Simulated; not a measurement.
The numbers below are computed, except where a source is named.
Species: the lawrencium ion Lr53+. Configuration: [Kr] 4d10 4f4. Code: a radial shooting solver on a logarithmic mesh with Libxc functionals. Model: scalar-relativistic Kohn-Sham, SCAN, spin-polarised, spherical densities, finite nucleus; open shells are filled with parallel spins first (spin-orbit coupling, left out, can overturn this in heavy ions); meta-GGA in the generalised Kohn-Sham scheme; Fermi nuclear charge, rms radius 5.95 fm (estimated from 0.836 A^(1/3) + 0.57 fm).

Normalised radial functions P(r) = r R(r), r in bohr:

| r | 4s down | 4p down |
|---|---|---|
| 0.0007903 | 0.3905 | 0.0132 |
| 0.001124 | 0.4715 | 0.0228 |
| 0.001611 | 0.5584 | 0.0398 |
| 0.002309 | 0.6382 | 0.0689 |
| 0.003283 | 0.6896 | 0.1168 |
| 0.004705 | 0.6814 | 0.1971 |
| 0.006744 | 0.5652 | 0.3233 |
| 0.009589 | 0.2996 | 0.5021 |
| 0.01374 | -0.1430 | 0.7327 |
| 0.0197 | -0.6703 | 0.9466 |
| 0.02801 | -1.0069 | 0.9833 |
| 0.04015 | -0.7579 | 0.6045 |
| 0.05755 | 0.2702 | -0.3032 |
| 0.08183 | 1.3423 | -1.2448 |
| 0.1173 | 1.0283 | -1.1366 |
| 0.1681 | -0.9926 | 0.5646 |
| 0.239 | -2.3684 | 2.1495 |
| 0.3426 | -1.5940 | 1.8065 |
| 0.4911 | -0.3859 | 0.5649 |
| 0.6983 | -0.0286 | 0.0580 |

4s down: eigenvalue -4477.4 eV, 3 radial nodes at r = 0.0124, 0.0532, 0.144 bohr, <r> = 0.255 bohr, 90 % of the charge inside 0.362 bohr. 4p down: eigenvalue -3882.0 eV, 2 radial nodes at r = 0.0519, 0.152 bohr, <r> = 0.275 bohr, 90 % of the charge inside 0.393 bohr.

Empty levels of this run are not shown, since the potential may be unsettled where no density lies.

Time and hardware: the run behind this needed 0.21 s of wall time on one thread (processor not recorded).
